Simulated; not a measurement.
All-electron atom: Rf+ in [Rn] 5f14 6d1 7d2 (not the ground configuration). Calculated with a radial shooting solver on a logarithmic mesh with Libxc functionals: scalar-relativistic Kohn-Sham, PBE, spin-unpolarised, spherical densities, finite nucleus; Fermi nuclear charge, rms radius 5.95 fm (estimated from 0.836 A^(1/3) + 0.57 fm).

Local quantities along the radius. ELF = 1/(1 + alpha^2) is the electron localisation function; alpha = (tau - tau_W)/tau_unif compares the Pauli kinetic energy density with that of the uniform gas; s = |grad rho|/(2 (3 pi^2)^(1/3) rho^(4/3)) is the reduced gradient; -r V(r) is the screened charge that the Kohn-Sham potential presents (atomic units). tau is taken from the large components.

r (bohr)	ELF	alpha	s	-r V(r)
0.0006781	1.000	0.01509	1.146	103.5
0.0009488	1.000	0.01842	0.9768	103.3
0.001328	0.999	0.02353	0.8522	103.0
0.001858	0.999	0.03190	0.7671	102.5
0.0026	0.998	0.04678	0.7177	101.9
0.003638	0.994	0.07607	0.7018	101.1
0.005091	0.981	0.1410	0.7179	100.0
0.007124	0.916	0.3026	0.7565	98.57
0.009969	0.666	0.7079	0.7669	96.65
0.01395	0.363	1.325	0.6127	94.13
0.01952	0.411	1.197	0.3423	90.91
0.02732	0.685	0.6782	0.2970	86.86
0.03822	0.726	0.6137	0.4197	81.78
0.05349	0.427	1.157	0.4528	75.59
0.07485	0.441	1.125	0.2102	68.31
0.1047	0.699	0.6570	0.2975	60.05
0.1466	0.413	1.192	0.4188	50.91
0.2051	0.504	0.9922	0.1575	41.45
0.287	0.692	0.6671	0.3832	32.23
0.4016	0.298	1.533	0.4655	23.88
0.562	0.604	0.8089	0.2424	16.72
0.7864	0.546	0.9122	0.4410	10.77
1.1	0.473	1.055	0.5138	6.742
1.54	0.514	0.9727	0.7696	4.450
2.155	0.237	1.796	1.490	3.197
3.015	0.008	11.19	2.510	2.537
4.22	0.017	7.580	0.09543	2.166
5.905	0.101	2.987	0.6786	2.003
8.262	0.053	4.234	2.232	1.651
11.56	0.004	16.47	7.380	1.401
16.18	0.000	214.9	40.90	1.123

On this mesh the ELF has minima near r = 0.017, 0.063, 0.17, 0.40, 3.6 bohr, which separate the shells, and maxima near 0.032 (0.75), 0.10 (0.70), 0.29 (0.69), 0.66 (0.63), 1.3 (0.52), 5.9 (0.10).

Self-consistent cycle (total energy in hartree, residual of the potential): 1: -38448.61257, 2e+01; 2: -38460.96404, 1e+01; 3: -38460.75837, 2e+00; 4: -38459.80072, 2e-01; 5: -38459.81622, 3e-01; 6: -38459.83064, 2e-02; 7: -38459.83224, 4e-03; 8: -38459.83224, 7e-04; 9: -38459.83226, 3e-04; 10: -38459.83226, 9e-05; 11: -38459.83226, 4e-06; 12: -38459.83226, 7e-07; 13: -38459.83226, 9e-08; 14: -38459.83226, 4e-08; 15: -38459.83226, 6e-09.

Cost: the calculation behind this took 0.2 s of wall time on one thread of Arm Neoverse V2. The host was shared with other jobs.
